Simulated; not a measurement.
The gradient vanishes at this geometry of Si(OH)4.

```xyz
9

Si     0.0000     0.0000     0.0000
O      1.6458    -0.0482     0.2926
H      2.1274     0.7755     0.2337
O     -0.0481     1.6458    -0.2926
H      0.7755     2.1273    -0.2338
O     -1.6458     0.0482    -0.2926
H     -2.1274    -0.7755    -0.2337
O      0.0481    -1.6458     0.2926
H     -0.7755    -2.1273     0.2338
```
Charge 0, spin multiplicity 1.

**Question.** Is this stationary point a minimum or a saddle point for PBE0/def2-TZVP, restricted as run? Give the evidence from the Hessian.

**Answer.** First-order saddle, 251i cm⁻¹. Vibrational wavenumbers (cm⁻¹): 251i, 182, 347, 448, 459, 477, 483, 527, 583, 591, 746, 793 (the lowest ones). The lowest imaginary mode moves mainly H3, H5, H7, H9. Stepping along it and relaxing lowers the energy by 60.0 kcal/mol: the bonds are kept, in a shape that is four-coordinate with largest angles of 113° and 113° (that point against this one: O–Si 1.63 against 1.67 Å; sorted bond angles differing by up to 67°), and the point group is then D2d (not proven a minimum (small imaginary modes left: 15i cm⁻¹)). Another start of this set ends 2.03 kcal/mol lower than the final point (tetrahedral; that end against this one: another conformation, H–O–Si–O torsions 37/81° against 58°; S4).
